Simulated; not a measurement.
`C[O][Al]([CH3])[SiH3]` + `CC1C=C1F` → `CC1(C)C=C1F` + `[CH3][Al]([OH])[SiH3]`  (formal exchange of groups at a C–O bond)

Computed with an electronic-structure code on PBE0-D4/def2-TZVP structures; ΔE is electronic, products minus reactants. CBS: MP2 limit from def2 TZ/QZ plus the TZ coupled-cluster correction, frozen cores. DFT in def2-TZVPP. Each species was taken in one conformer, which may not be the lowest.

`C[O][Al]([CH3])[SiH3]`:

```xyz
14

C     2.319    0.328    0.774
O     1.173    0.924    0.246
Al   -0.362    0.376   -0.207
C    -1.609    1.692   -0.908
Si   -0.864   -2.017    0.073
H     3.172    0.496    0.108
H     2.561    0.769    1.746
H     2.206   -0.755    0.912
H    -1.177    2.695   -0.908
H    -2.530    1.717   -0.317
H    -1.903    1.448   -1.934
H    -1.828   -2.237    1.192
H     0.340   -2.844    0.372
H    -1.498   -2.592   -1.150
```

`CC1C=C1F`:

Cartesian coordinates in Å:
```
C -1.051 0.548 0.516
C 0.156 -0.344 0.362
C 0.612 -0.850 -1.029
C 1.323 0.033 -0.433
F 2.376 0.812 -0.457
H -0.967 1.174 1.409
H -1.162 1.205 -0.351
H -1.964 -0.045 0.615
H 0.306 -1.022 1.209
H 0.372 -1.511 -1.842
```

`CC1(C)C=C1F`:

Cartesian coordinates in Å:
```
C -0.986 -0.917 -0.562
C 0.096 -0.036 0.025
C -0.402 1.336 0.428
C 1.554 -0.189 -0.486
C 1.262 -0.627 0.683
F 1.675 -1.216 1.780
H -1.422 -0.452 -1.451
H -1.799 -1.072 0.154
H -0.589 -1.893 -0.846
H 0.405 1.943 0.841
H -1.195 1.262 1.178
H -0.821 1.863 -0.435
H 2.221 -0.001 -1.308
```

`[CH3][Al]([OH])[SiH3]`:

Z-matrix (Å, degrees):
```
C
Al 1 1.943
H 1 1.093 2 111.6
H 1 1.095 2 111.2 3 -120.8
H 1 1.095 2 111.1 3 120.7
O 2 1.702 1 117.0 3 -0.8
Si 2 2.461 1 124.3 3 179.3
H 6 0.956 2 122.9 1 180.0
H 7 1.493 2 111.5 1 61.2
H 7 1.493 2 111.6 1 -57.9
H 7 1.492 2 112.7 1 -178.4
```

CCSD(T)/CBS gives -17.2 kcal/mol.

**Question.** Another level gave -15.3 kcal/mol. Which?
A. MP2/def2-TZVPP
B. CCSD(T)/def2-TZVPP
C. HF/def2-TZVPP
D. ωB97X-V/def2-TZVPP

**Answer.** D. ωB97X-V -15.3, CCSD(T)/def2-TZVPP -16.6, HF/def2-TZVPP -12.6, MP2/def2-TZVPP -18.5 kcal/mol.

Largest T1 diagnostic among the species: 0.013.

In def2-TZVPP, CCSD(T) changes the Hartree–Fock value by −4.0 kcal/mol (the triples alone add −0.5 kcal/mol) and MP2 changes it by −5.9 kcal/mol.

CCSD(T)/CBS has its own doubt, a few kJ/mol and more with outer-core shells, so smaller differences from it don't rank the levels.

Wall times of runs on species here (10 to 14 atoms): PBE0-D4/def2-TZVPP single point (4 runs), 3.1 to 3.9 s each; wB97X-V/def2-TZVPP single point (4 runs), 8 to 9.5 s each; PBE0-D4/def2-TZVP relaxation (4 runs), 28 s to 2.7 min each; PBE0-D4/def2-TZVP vibrational analysis (3 runs), 2.7 to 3.8 min each; CCSD(T)/def2-TZVPP single point (4 runs), 2.5 to 7.6 min each. They ran on 2 to 4 threads of various Arm Neoverse and Intel Xeon processors. The hosts were shared with other jobs. The program was a development build.
